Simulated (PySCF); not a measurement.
The same groups moved round the core (quinoline boryl). All species are isolated molecules in the gas phase. One relaxed conformer stands for each flexible species; it need not be the lowest. Strings in code marks are SMILES. All members: neutral, multiplicity 1. Level: M06-2X/def2-TZVP // B3LYP-D3(BJ)/def2-SVP (PySCF). Delta-SCF ions had no search for a lower state.  The removal energy is E(N − 1 electrons) − E(N electrons) at the parent's geometry; ε(HOMO) is measured against the vacuum level.

```csv
species,−ε(HOMO) (eV),vertical ionisation energy (Delta-SCF) (eV)
`Bc1ccc2ccccc2n1` (H–B–C–N torsion 0°),7.96,8.80
`Bc1ccnc2ccccc12` (H–B–C–C torsion 0°),7.98,8.81
`Bc1ccc2cccnc2c1` (H–B–C–C torsion 180°),8.04,withheld
`Bc1ccc2ncccc2c1` (H–B–C–C torsion 180°),8.06,8.88
`Bc1cccc2cccnc12` (H–B–C–C torsion 0°),8.10,8.93
`Bc1cccc2ncccc12` (H–B–C–C torsion 0°),8.13,8.96
```

Fit vertical ionisation energy (Delta-SCF) = a + b·x to the 5 complete rows by least squares, with x = −ε(HOMO) in eV. Give a, b and the rms residual, and predict the withheld value.

Means of the 5 rows: x̄ = 8.046, ȳ = 8.876 eV. Σ(x − x̄)² = 0.02192 and Σ(x − x̄)(y − ȳ) = 0.02092, so b = 0.954 and a = ȳ − b·x̄ = 1.200 eV. The rms residual is 0.006 eV. At x = 8.04 the line gives 8.87 eV. The run for `Bc1ccc2cccnc2c1` (H–B–C–C torsion 180°) gave 8.86 eV, so the line is off by 0.01 eV, within twice the rms residual.

Codes: PySCF.
